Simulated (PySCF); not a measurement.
Isomers of C6H13ClSi2, mass 176.024 u with the commonest isotopes. Computed with PBE0/pcSseg-1 in PySCF (dipole) on a GFN2-xTB geometry, gas phase. One conformer each, none proved a minimum here; rigid rotors.

Question: Order these by rotational constant A, smallest first.
A. `[CH2:1]=[C:2]=[C:3]([SiH2:4][CH3:5])[Si@@H:6]([Cl:7])[CH2:8][CH3:9]` with C2–C3–Si4–C5 120°, C2–C3–Si6–Cl7 -103°, C3–Si6–C8–C9 62°
B. `[CH2:1]=[C:2]([Cl:3])[C@H:4]1[CH2:5][CH2:6][CH2:7][SiH2:8][SiH2:9]1` with C1–C2–C4–C5 131°, C2–C4–C5–C6 -165°, C4–C5–C6–C7 -81°, C5–C6–C7–Si8 66°, C6–C7–Si8–Si9 -45°
C. `[CH3:1][C@@:2]1([CH2:3][SiH3:4])[CH:5]=[C:6]([Cl:7])[CH2:8][SiH2:9]1` with C1–C2–C3–Si4 167°
D. `[CH3:1][C:2]1=[CH:3][SiH2:4][C@H:5]1[CH2:6][CH2:7][SiH2:8][Cl:9]` with Si4–C5–C6–C7 -73°, C5–C6–C7–Si8 177°, C6–C7–Si8–Cl9 54°
E. `[CH3:1][C@@H:2]([Cl:3])[SiH2:4][C@H:5]1[CH:6]=[CH:7][SiH2:8][CH2:9]1` with C1–C2–Si4–C5 157°, C2–Si4–C5–C6 -60°, Si4–C5–C6–C7 111°, C6–C7–Si8–C9 7°, C7–Si8–C9–C5 -14°, Si4–C5–C9–Si8 -104°

Answer: A (1006 MHz), C (1180 MHz), E (1417 MHz), B (1728 MHz), D (1815 MHz).

Question: Order these by dipole moment, largest first.
A. `[CH3:1][C:2]1=[CH:3][SiH2:4][C@H:5]1[CH2:6][CH2:7][SiH2:8][Cl:9]` with Si4–C5–C6–C7 -73°, C5–C6–C7–Si8 177°, C6–C7–Si8–Cl9 54°
B. `[CH2:1]=[C:2]([Cl:3])[C@H:4]1[CH2:5][CH2:6][CH2:7][SiH2:8][SiH2:9]1` with C1–C2–C4–C5 131°, C2–C4–C5–C6 -165°, C4–C5–C6–C7 -81°, C5–C6–C7–Si8 66°, C6–C7–Si8–Si9 -45°
C. `[CH3:1][C@@H:2]([Cl:3])[SiH2:4][C@H:5]1[CH:6]=[CH:7][SiH2:8][CH2:9]1` with C1–C2–Si4–C5 157°, C2–Si4–C5–C6 -60°, Si4–C5–C6–C7 111°, C6–C7–Si8–C9 7°, C7–Si8–C9–C5 -14°, Si4–C5–C9–Si8 -104°
D. `[CH2:1]=[C:2]=[C:3]([SiH2:4][CH3:5])[Si@@H:6]([Cl:7])[CH2:8][CH3:9]` with C2–C3–Si4–C5 120°, C2–C3–Si6–Cl7 -103°, C3–Si6–C8–C9 62°

Answer: C (1.98 D), B (1.67 D), D (1.48 D), A (1.18 D).

Question: Order these by rotational constant C, largest first.
A. `[CH3:1][C@@H:2]([Cl:3])[SiH2:4][C@H:5]1[CH:6]=[CH:7][SiH2:8][CH2:9]1` with C1–C2–Si4–C5 157°, C2–Si4–C5–C6 -60°, Si4–C5–C6–C7 111°, C6–C7–Si8–C9 7°, C7–Si8–C9–C5 -14°, Si4–C5–C9–Si8 -104°
B. `[CH2:1]=[C:2]([Cl:3])[C@H:4]1[CH2:5][CH2:6][CH2:7][SiH2:8][SiH2:9]1` with C1–C2–C4–C5 131°, C2–C4–C5–C6 -165°, C4–C5–C6–C7 -81°, C5–C6–C7–Si8 66°, C6–C7–Si8–Si9 -45°
C. `[CH3:1][C:2]1=[CH:3][SiH2:4][C@H:5]1[CH2:6][CH2:7][SiH2:8][Cl:9]` with Si4–C5–C6–C7 -73°, C5–C6–C7–Si8 177°, C6–C7–Si8–Cl9 54°
D. `[CH2:1]=[C:2]=[C:3]([SiH2:4][CH3:5])[Si@@H:6]([Cl:7])[CH2:8][CH3:9]` with C2–C3–Si4–C5 120°, C2–C3–Si6–Cl7 -103°, C3–Si6–C8–C9 62°

Answer: A (614.4 MHz), B (544.1 MHz), D (527.7 MHz), C (356.0 MHz).

```
                            SMILES  point group  Ia (u·Å²)  Ib (u·Å²)  Ic (u·Å²)      κ  μa (D)  μb (D)  μc (D)
       CC1=C[SiH2][C@H]1CC[SiH2]Cl           C1     278.38    1195.46    1419.71  -0.91    1.04    0.50    0.26
       C=C=C([SiH2]C)[Si@@H](Cl)CC           C1     502.33     662.29     957.73  -0.02    0.52    1.36    0.25
     C=C(Cl)[C@H]1CCC[SiH2][SiH2]1           C1     292.41     840.57     928.90  -0.90    1.06    0.63    1.13
C[C@@H](Cl)[SiH2][C@H]1C=C[SiH2]C1           C1     356.73     695.47     822.60  -0.72    0.16    1.88    0.59
   C[C@@]1(C[SiH3])C=C(Cl)C[SiH2]1           C1     428.41     685.51     819.06  -0.57    1.61    1.15    0.02
```

Cost: 5 timed runs behind this (PBE0/pcSseg-1 NMR shielding; inputs of 22 atoms) took 46 to 88 s of wall time each (median 67 s), on one thread of various Arm Neoverse and Intel Xeon processors. The hosts were shared, so the times are rough.
